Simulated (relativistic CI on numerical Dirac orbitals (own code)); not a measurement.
Computed by Dirac-Coulomb-Breit CI, separate exchange-only KLI orbitals for each configuration, model QED, unscaled Slater integrals (own radial code, finite nucleus).

Configuration list (outside the closed core [Ar] 3d10): 4s2.4p5, 4s2.4p4.4d, 4s.4p6, 4s2.4p4.4f, 4s.4p5.4d, 4s.4p5.4f, 4s2.4p3.4d.4f, 4s.4p4.4d2, 4p6.4d, 4p6.4f, 4s.4p4.4f2, 4s2.4p4.5s, 4p5.4d.4f, 4s2.4p3.4f.5s, 4s2.4p4.5p, 4s.4p4.4d.5s, 4p6.5s, 4s2.4p4.5d, 4s.4p5.5s, 4s2.4p4.5f, 4s2.4p4.5g, 4s.4p5.5p, 4p5.4f.5s, 4s.4p5.5d, 4s2.4p4.6s, 4s.4p5.5f, 4s2.4p4.6p, 4s2.4p3.4d2, 4s2.4p2.4d3, 4s2.4p2.4d2.4f, 4s.4p3.4d3, 4s.4p3.4d2.4f, 4s2.4p2.4d2.5s, 4p5.4d2, 4p4.4d3, 4p4.4d2.4f, 4p4.4d2.5s, 4p5.4d.5s, 4p4.4d.4f.5s, 4p4.4d.5s2, 4s2.4p3.5s2, 4s2.4p2.4d.5s2, 4s2.4p2.4f.5s2, 4s.4p3.4d.5s2, 4s.4p3.4f.5s2. Double excitations out of closed p, d and f shells are left out; levels of such configurations are missing from the list, as are those of other unlisted configurations, and high levels can miss mixing partners. These lack a partner that the ground configuration has and come out too high: 4s2.4p4.5p, 4s2.4p4.5d, 4s.4p5.5s, 4s2.4p4.5f, 4s2.4p4.5g.

At this charge energies of transitions that change n are usually good to better than 1 %, and those within a shell (Δn = 0) to a few per cent.

Outline of the computed level scheme of Md LXVII. Lowest level of each configuration: 4s2.4p5 2P°_3/2 at 0.000 eV; 4s2.4p4.4d 4D_3/2 at 249.580 eV; 4s2.4p3.4d2 4F°_3/2 at 510.098 eV; 4s2.4p4.4f 2F°_5/2 at 654.273 eV; 4s.4p6 2S_1/2 at 701.453 eV.

Some strong electric-dipole decays among the lowest 45 levels: 4s.4p6 2S_1/2 → 4s2.4p5 2P°_3/2 (8.0e+12 s⁻¹); 4s2.4p4.4f 2G°_9/2 → 4s2.4p4.4d 2F_7/2 (3.7e+12 s⁻¹); 4s2.4p4.4d 2D_5/2 → 4s2.4p5 2P°_3/2 (2.8e+12 s⁻¹); 4s2.4p4.4f 4F°_7/2 → 4s2.4p4.4d 4D_5/2 (2.2e+12 s⁻¹); 4s2.4p4.4f 2F°_5/2 → 4s2.4p4.4d 2D_3/2 (2.0e+12 s⁻¹); 4s2.4p4.4d 2P_3/2 → 4s2.4p5 2P°_3/2 (1.9e+12 s⁻¹); 4s2.4p4.4f 2F°_5/2 → 4s2.4p4.4d 4D_3/2 (1.3e+12 s⁻¹); 4s2.4p3.4d2 2P°_1/2 → 4s2.4p4.4d 2D_3/2 (1.0e+12 s⁻¹).

LS names give the leading component of a level, which can be under half, so a name can repeat, a term be missing and a line seem to break the LS rules.

Time and hardware: the calculation behind this took 21 s (wall time) on one thread of Intel Xeon Platinum 8223CL (Skylake/Cascade Lake). The host was shared, so the time is rough.
